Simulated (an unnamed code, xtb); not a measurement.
Reaction 2 R1 → P1, each structure at its B3LYP-D3(BJ)/def2-TZVP stationary point, reached from a drawn start (curvature not checked).
R1, H2 (SMILES [H][H]) (charge 0, multiplicity 1):
| atom | x (Å) | y (Å) | z (Å) |
|---|---|---|---|
| H | 0.0000 | 0.0000 | 0.3720 |
| H | 0.0000 | 0.0000 | -0.3720 |
P1, H4 (SMILES [H][H].[H][H]) (charge 0, multiplicity 1):
```xyz
4

H      0.000     0.372    -1.705
H      0.000    -0.372    -1.705
H      0.000     0.000     1.333
H      0.000     0.000     2.077
```

P less R. No zero-point or thermal terms. One arrangement of each flexible species, with no search for the lowest. No counterpoise correction.

The values were computed with the unnamed code (Gaussian basis) for Hartree–Fock, density functionals and correlated methods; xtb for the GFN methods. All values are computed, each at the level named.

Question: Estimate the reaction energy that MP2/aug-cc-pVDZ returns for this input.

Answer: -1 kJ/mol

Question: What is the computed reaction energy (HF/aug-cc-pVQZ)?

Answer: 0 kJ/mol

Question: What reaction energy does GFN1-xTB give?

Answer: 0 kJ/mol

The unnamed code is an electronic-structure program.
